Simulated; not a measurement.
C₄H₆Br₂N₂Ni⁻, that is NiBr2(CNMe)2 with one electron more. The state is a doublet with charge -1. Geometry PBE-D4/def2-SVP, that of the neutral triplet; atoms count from 1.

```xyz
15

Ni   -1.082   -0.595   -1.071
Br   -0.440   -2.622   -2.039
Br   -2.977    0.742   -1.347
C     0.334    0.554   -1.450
N     1.206    1.280   -1.773
C     2.231    2.145   -2.206
H     1.905    2.700   -3.110
H     3.144    1.566   -2.454
H     2.478    2.878   -1.411
C    -1.034   -0.938    0.759
N    -1.072   -1.206    1.908
C    -1.155   -1.555    3.270
H    -2.140   -2.016    3.486
H    -1.039   -0.654    3.907
H    -0.358   -2.281    3.531
```

Q: Estimate the Mulliken populations from the PBE0/def2-TZVP orbitals of the program.

A: 
| atom | charge (e) | spin (α − β) | d electrons |
| --- | --- | --- | --- |
| Ni1 | 0.36 | 0.93 | 8.60 |
| Br2 | -0.68 | 0.06 | – |
| Br3 | -0.68 | 0.06 | – |
| C4 | -0.16 | 0.00 | – |
| N5 | 0.00 | -0.02 | – |
| C6 | -0.28 | 0.00 | – |
| H7 | 0.15 | 0.00 | – |
| H8 | 0.14 | 0.00 | – |
| H9 | 0.13 | 0.00 | – |
| C10 | -0.16 | 0.00 | – |
| N11 | 0.00 | -0.02 | – |
| C12 | -0.28 | 0.00 | – |
| H13 | 0.15 | 0.00 | – |
| H14 | 0.14 | 0.00 | – |
| H15 | 0.14 | 0.00 | – |
Mulliken values depend strongly on the basis.

Q: Where does the spin sit?

A: Summed by element: Ni 0.93, Br 0.11, C 0.01, N -0.05, H -0.01, of 1 unpaired in all. Largest on single atoms: Ni1 0.93, Br3 0.06, Br2 0.06.

Q: And the Mayer bond orders between heavy atoms (over 0.3)?

A: Ni1–Br2 0.62 (2.34 Å); Ni1–Br3 0.62 (2.34 Å); Ni1–C4 0.74 (1.86 Å); Ni1–C10 0.74 (1.86 Å); C4–N5 2.17 (1.18 Å); N5–C6 0.97 (1.41 Å); C10–N11 2.17 (1.18 Å); N11–C12 0.97 (1.41 Å).
